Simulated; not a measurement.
Dispersion coefficients C6 (hartree bohr^6) between ground-configuration atoms and ions, from the Casimir-Polder integral (3/pi) of alpha_A(iw) alpha_B(iw). Method: non-relativistic Kohn-Sham, PBE, spin-polarised, spherical densities, point nucleus; open shells are filled with parallel spins first (spin-orbit coupling, left out, can overturn this in heavy ions); computed with a radial shooting solver on a logarithmic mesh with Libxc functionals. Response by self-consistent Sternheimer equations with the Hartree and adiabatic LDA kernel. For heavy and open-shell atoms this level of theory can miss by tens of per cent.

C6,Tc,Tc+,Tc2+,Tc3+,Tc4+,Tc5+,Tc6+
Tc,1049,,,,,,
Tc+,520.7,269.3,,,,,
Tc2+,180.4,102.3,46.79,,,,
Tc3+,119.3,69.31,33.36,24.16,,,
Tc4+,84.35,49.90,24.88,18.22,13.87,,
Tc5+,62.55,37.47,19.16,14.16,10.85,8.529,
Tc6+,48.02,29.03,15.11,11.24,8.656,6.834,5.494

Static polarisabilities (bohr^3): Tc ([Kr] 4d5 5s2) 90.68, Tc+ ([Kr] 4d5 5s1) 37.13, Tc2+ ([Kr] 4d5) 8.767, Tc3+ ([Kr] 4d4) 5.318, Tc4+ ([Kr] 4d3) 3.559, Tc5+ ([Kr] 4d2) 2.543, Tc6+ ([Kr] 4d1) 1.903. The combination rule 2 Ca Cb / ((alpha_b/alpha_a) Ca + (alpha_a/alpha_b) Cb) gives 11.06 for Tc6+-Tc3+, against 11.24 from the integral.

Run times: 7 timed runs behind this needed 1.1 to 1.4 s of wall time each (median 1.1 s), on one thread (processor not recorded).
